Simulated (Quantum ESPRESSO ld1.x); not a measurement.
The numbers below are computed, except where a source is named.
Species: Ra34+. Configuration: [Kr] 4d10 4f8 (the NIST ground configuration). Code: ld1.x of Quantum ESPRESSO 7.5. Model: Dirac Kohn-Sham, revPBE, spin-unpolarised, spherical densities, point nucleus; open shells are shared between the two j in proportion to 2j + 1.

Spin-orbit splittings of the eigenvalues, e(l+1/2) - e(l-1/2), with zeta = 2 splitting/(2l+1) and mean radii in bohr:

\begin{tabular}{lrrrrr}
shell & occ. & splitting (eV) & zeta (eV) & <r> j=l-1/2 & <r> j=l+1/2 \\ \hline
2p & 6 & 3078 & 2052 & 0.04919 & 0.05888 \\
3p & 6 & 705.3 & 470.2 & 0.1476 & 0.1649 \\
3d & 10 & 146.4 & 58.57 & 0.1425 & 0.1477 \\
4p & 6 & 195.7 & 130.4 & 0.3313 & 0.3619 \\
4d & 10 & 38.27 & 15.31 & 0.3549 & 0.3637 \\
4f & 8 & 10.57 & 3.020 & 0.3417 & 0.3456 \\
\end{tabular}

Timing: the run behind this took 0.83 s on one thread (processor not recorded).
